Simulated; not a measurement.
Fractional charge and spin in the 6s shell of californium: the spin-up occupation runs from 0 to 1 and the spin-down occupation from 0 to 1; the fullest corner is Cf3+, [Xe] 4f14 5d10 5f(up 4.5, down 4.5) 6p6 6s(up 1, down 1). Calculated with a radial shooting solver on a logarithmic mesh with Libxc functionals: scalar-relativistic Kohn-Sham, PBE, spin-polarised, spherical densities, finite nucleus; Fermi nuclear charge, rms radius of each element as measured or else 0.836 A^(1/3) + 0.57 fm. Energy (eV) minus the two flat planes that join the four corners (they meet along the diagonal where the two added fractions sum to one electron); zero is where a piecewise linear energy would lie.

\begin{tabular}{lrrrrr}
down \ up & 0 & 0.25 & 0.5 & 0.75 & 1 \\ \hline
0 & 0.000 & -1.424 & -1.893 & -1.416 & 0.000 \\
0.25 & -1.424 & -1.839 & -1.309 & 0.157 & -1.363 \\
0.5 & -1.893 & -1.309 & 0.210 & -1.259 & -1.810 \\
0.75 & -1.416 & 0.157 & -1.259 & -1.759 & -1.352 \\
1 & 0.000 & -1.363 & -1.810 & -1.352 & 0.000 \\
\end{tabular}

Corners above the fullest one (they belong to Cf4+ and the next ion): (up 1, down 0) 91.663 eV, (up 0, down 1) 91.663 eV, (up 0, down 0) 198.98 eV. With half an added electron in each spin the energy lies 0.210 eV from the planes, and with half an added electron in spin up alone -1.893 eV. The planes are only a guide here: the flat-plane condition holds for ground states with one frontier orbital, while this shell lies below other occupied shells, so the corners above the fullest one are inner-hole states and not the ground states of those ions.

Run times: 15 timed runs behind this took 0.42 to 6.2 s of wall time each (median 0.44 s), on one thread (processor not recorded).
